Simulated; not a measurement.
Results of a calculation; reference values are marked as such.
Species: Db. Configuration: [Rn] 5f14 6d3 7s2. Code: a radial shooting solver on a logarithmic mesh with Libxc functionals. Model: Dirac Kohn-Sham, LDA (Slater exchange, Perdew-Wang correlation), spin-unpolarised, spherical densities, finite nucleus; open shells fill j = l - 1/2 first; Fermi nuclear charge, rms radius 5.96 fm (estimated from 0.836 A^(1/3) + 0.57 fm).

X-ray form factor f0, the Fourier transform of the density (f0(0) = 105):

| sin(theta)/lambda (1/angstrom) | f0 (electrons) |
|---|---|
| 0.05 | 103.497 |
| 0.1 | 99.731 |
| 0.15 | 94.996 |
| 0.2 | 90.054 |
| 0.25 | 85.167 |
| 0.3 | 80.427 |
| 0.4 | 71.655 |
| 0.5 | 64.112 |
| 0.6 | 57.829 |
| 0.8 | 48.281 |
| 1 | 41.449 |
| 1.25 | 35.118 |
| 1.5 | 30.117 |
| 2 | 22.302 |

The calculation behind this needed 0.22 s of wall time on one thread (processor not recorded).
